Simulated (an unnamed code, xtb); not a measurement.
One start, two levels: H9NSi3 (intended: SMILES N[SiH2][SiH2][SiH3]), torsions set: N1-Si2-Si3-Si4 = 120 deg, H5-N1-Si2-Si3 = 60 deg, Si2-Si3-Si4-H11 = 60 deg.

```xyz
13

N     -0.0800     2.5597     0.2390
Si    -0.3781     0.9332     0.9208
Si    -0.5549    -0.5476    -0.7395
Si     1.0318    -2.0994    -0.5025
H     -0.8965     2.7829    -0.3726
H     -0.1102     3.2312     1.0383
H      0.7408     0.5526     1.7958
H     -1.6270     0.9460     1.6966
H     -1.8788    -1.1852    -0.6898
H     -0.3837     0.1388    -2.0285
H      0.8619    -2.7807     0.7893
H      0.9222    -3.0769    -1.5953
H      2.3525    -1.4548    -0.5517
```
Charge 0, spin multiplicity 1.

With GFN2-xTB in xtb the first stationary point (very flat minimum (lowest mode 8 cm⁻¹; its symmetry is not resolved)) lies 9.73 kcal/mol below the start; the intended bonds are there; point group C1.

Question: What does PBE0/def2-TZVP, restricted as run in the unnamed code give from the same start?

Answer: The same connectivity: the first stationary point (minimum) lies 9.04 kcal/mol below the start; the intended bonds are there; point group C1.
Distances (Å): N1–Si2 1.725, N1–H5 1.007, N1–H6 1.008, Si2–Si3 2.344, Si2–H7 1.488, Si2–H8 1.497, Si3–Si4 2.341, Si3–H9 1.491, Si3–H10 1.493, Si4–H11 1.488, Si4–H12 1.489, Si4–H13 1.487; angles (°): Si2–N1–H5 119.7, Si2–N1–H6 119.4, H5–N1–H6 110.6, N1–Si2–Si3 108.7, N1–Si2–H7 107.1, N1–Si2–H8 115.6, Si3–Si2–H7 110.1, Si3–Si2–H8 108.7, H7–Si2–H8 106.5, Si2–Si3–Si4 111.9, Si2–Si3–H9 109.2, Si2–Si3–H10 109.6, Si4–Si3–H9 109.7, Si4–Si3–H10 108.8 (the first ones only).  Bonds are judged by distance (1.2 times the sum of covalent radii, 1.32 for bridging hydrogen, 1.5 where pieces are held stiffly; atoms across a flat four-ring of two O, N, S or halogen bridges, and doubly bridged s-block atoms, are not joined).
